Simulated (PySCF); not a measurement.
**Question.** What does the PBE0-D3(BJ)/def2-SVP structure of furfural (`c1(occc1)C=O`) look like in three dimensions?

**Answer.** 
```xyz
11
C5H4O2 angstrom
O     -2.9772    1.0494    0.2900
C     -2.3071    0.0644    0.0934
C     -0.8524    0.0786    0.0223
C      0.0690    1.0897    0.1430
C      1.3420    0.4842   -0.0240
C      1.0964   -0.8473   -0.2328
O     -0.2172   -1.0982   -0.2061
H     -2.7592   -0.9488   -0.0526
H     -0.1668    2.1348    0.3296
H      2.3174    0.9649    0.0054
H      1.7471   -1.7007   -0.4090
```

Orientation and origin are arbitrary. Atoms count from 1 in this order. The 3 C–O bonds span 1.207 Å (O1=C2, drawn double) to 1.357 Å (C3–O7, aromatic), a spread of 0.150 Å. The 5-membered ring C3–C4–C5–C6–O7 has internal angles of 105.8° to 110.8° (sum 540°, against 540° for a flat polygon); it is planar, 0.00 Å rms from its mean plane, widest ring torsion 0°. The 7 heavy atoms lie in one plane (0.001 Å rms). The 4 C–C bonds span 1.370 Å (C5–C6, aromatic) to 1.456 Å (C2–C3, drawn single), a spread of 0.086 Å.

Bonds between heavy atoms (Å): O1=C2 1.207, C2–C3 1.456, C3–C4 1.373, C4–C5 1.420, C5–C6 1.370, C6–O7 1.338, C3–O7 1.357.

Computed, not measured: PySCF, PBE0-D3(BJ)/def2-SVP geometry optimisation, gas phase.

Point group: Cs (tolerance 0.08 Å). PBE0-D3(BJ)/def2-SVP frequencies: not computed here. The numbers are those of one conformer (O1–C2–C3–C4 0°).

On Arm Neoverse V2, one thread, no GPU, on a shared host, this took 27 s wall. That covers the optimisation of the geometry.
